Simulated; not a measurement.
Numerical settings for neutral radium, [Rn] 7s2. Calculated with a radial shooting solver on a logarithmic mesh with Libxc functionals: scalar-relativistic Kohn-Sham, PBE, spin-unpolarised, spherical densities, point nucleus. The defaults (mesh step 0.008 in ln r, mesh end at 40 bohr or more with all orbitals vanishing there, Anderson mixing 0.5 over 9 steps, residual threshold near 1e-9 with the energy settled to 1e-9 hartree or 1e-11 of itself, here a cap of 52 iterations) give E = -24974.311 hartree and 7s at -3.282 eV in 14 iterations. Run on one thread of a shared host, so times are rough (Arm Neoverse N1): 0.24 s of CPU time, 0.24 s wall, 14 iterations on 2728 mesh points. Changes against that run (0 stands for a change within the tolerance of the run):

mesh step in ln r 0.012: iterations 14; converged yes; E (mhartree) 0; e(7s) (meV) 0; CPU (s) 0.17
mesh step in ln r 0.2: iterations 4; converged no; E (mhartree) diverged; CPU (s) 0.01
mesh step in ln r 0.02: iterations 14; converged yes; E (mhartree) +0.00127; e(7s) (meV) 0; CPU (s) 0.11
mesh end (bohr) 12: iterations 14; converged yes; E (mhartree) +0.998; e(7s) (meV) +57.8; CPU (s) 0.22
mesh end (bohr) 20: iterations 14; converged yes; E (mhartree) 0; e(7s) (meV) +0.0698; CPU (s) 0.23
residual threshold 0.01: iterations 10; converged yes; E (mhartree) 0; e(7s) (meV) +0.0271; CPU (s) 0.19
residual threshold 1e-16: iterations 52; converged no; E (mhartree) 0; e(7s) (meV) 0; CPU (s) 0.44
mixing 1: iterations 13; converged yes; E (mhartree) 0; e(7s) (meV) 0; CPU (s) 0.22
linear mixing, mixing 0.5: iterations 30; converged yes; E (mhartree) 0; e(7s) (meV) 0; CPU (s) 0.4
linear mixing, mixing 1: iterations 52; converged no; E (mhartree) +1.26e+06; e(7s) (meV) +3.29e+03; CPU (s) 1.9
mixing history 3: iterations 15; converged yes; E (mhartree) 0; e(7s) (meV) 0; CPU (s) 0.24
iteration cap 2: iterations 2; converged no; E (mhartree) -264; e(7s) (meV) -1.76e+03; CPU (s) 0.05

No run marked as converged misses the energy by more than 1 mhartree. A mesh that ends early acts as a hard wall.
